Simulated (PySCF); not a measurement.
**ORD: SMILES B[Si@@H]1C[C@H]1CF, C3H8BFSi**

Cartesian coordinates in Å; atom numbers follow the order of the lines, from 1:
```xyz
14

B     2.6658    0.0175   -0.3701
Si    0.8822   -0.6408   -0.3992
C    -0.5252    0.4324   -1.1493
C    -0.5244    0.4588    0.3475
C    -1.6692   -0.1913    1.0595
F    -1.2968   -0.5972    2.3261
H     2.8996    1.1645   -0.3816
H     3.5757   -0.7183   -0.3437
H     0.3799   -2.0207   -0.3923
H    -1.3613   -0.0676   -1.6159
H    -0.2772    1.3599   -1.6431
H    -0.2257    1.3946    0.8038
H    -2.0106   -1.0888    0.5345
H    -2.5133    0.4965    1.2019
```

Computed, not measured: PySCF, TDDFT B3LYP/def2-SVPD circular dichroism and optical rotation, one conformer, gas phase. Geometry: GFN2-xTB.

The molecule is flexible and this is one conformer; a measurement averages over conformers.

Stereocentres: Si2 R, C4 R.

Problem. Give the optical rotatory dispersion at 633, 589.3, 546, 436, 405, 365, 355 nm.

Solution. [α] in deg dm⁻¹ (g/mL)⁻¹:
```csv
λ (nm),origin-invariant length gauge,modified velocity gauge,length gauge (centre of mass),isotropic polarisability (au)
633,-117.6,-113.6,-134.6,93.4
589.3,-143.6,-138.4,-164.8,94.6
546,-179.7,-172.7,-206.9,96.3
436,-384.0,-364.8,-453.0,105.7
405,-517.7,-488.8,-622.2,112.3
365,-851.1,-793.3,-1087.0,132.6
355,-995.2,-923.1,-1316.1,144.3
```

The shortest wavelength is close to the first absorption, where this undamped response comes out too large.

Problem. And for the mirror image at 589.3 nm?

Solution. +143.6 deg dm⁻¹ (g/mL)⁻¹ (origin-invariant length gauge): the same size and the opposite sign.

Problem. What is the molar rotation [Φ] = [α]·M/100 of the geometry above at 589.3 nm?

Solution. With M = 101.99 g/mol, -146.4 deg cm² dmol⁻¹ (origin-invariant length gauge).

The first excitation lies at 3.90 eV (318 nm) with R = -0.2 × 10⁻⁴⁰ esu² cm² (velocity form).

Time and hardware: a run of the PySCF calculation behind this (14 atoms in its input) took 39 s (wall time) on one thread of Arm Neoverse V1, with a peak memory of 0.82 GiB. The host was shared with other jobs.
